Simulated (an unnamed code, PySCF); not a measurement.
Al(OH)3(NH3) (AlH6NO3), SMILES N.[OH][Al]([OH])[OH] (of its parts, which are bonded in the computed structure), neutral, multiplicity 1.

Geometry: B3LYP-D3(BJ)/def2-SVP. The structure was generated by enumeration; whether it is a known compound was not checked. One conformer was computed; it need not be the lowest.

Vertical ionisation energy (IE) and electron affinity (EA) in eV. Rows of orbital energies are one-electron estimates. Where ΔSCF, EOM or ADC give a negative EA the extra electron is unbound and the value depends on the basis.

```
level                                                                        IE     EA
------------------------------------------------------------------------  -----  -----
−ε(HOMO), −ε(LUMO), r2SCAN/def2-TZVP (PySCF)                               6.38   0.01
−ε(HOMO), −ε(LUMO), PBE/def2-TZVP (PySCF)                                  6.01   0.72
ΔSCF, CAM-B3LYP/def2-SVPD (unnamed code), final states of multiplicity 2 and 2  10.40  -0.72
ΔSCF, PBE/def2-SVPD (unnamed code), final states of multiplicity 2 and 2         9.33  -0.45
```

Question: What vertical singlet–triplet gap does ΔSCF give with CAM-B3LYP/def2-SVPD (unnamed code) and with PBE/def2-SVPD (unnamed code)? (Estimate from the structure and the level; the computed values follow.)

Answer: 6.90 and 5.55 eV (triplet above singlet where positive).
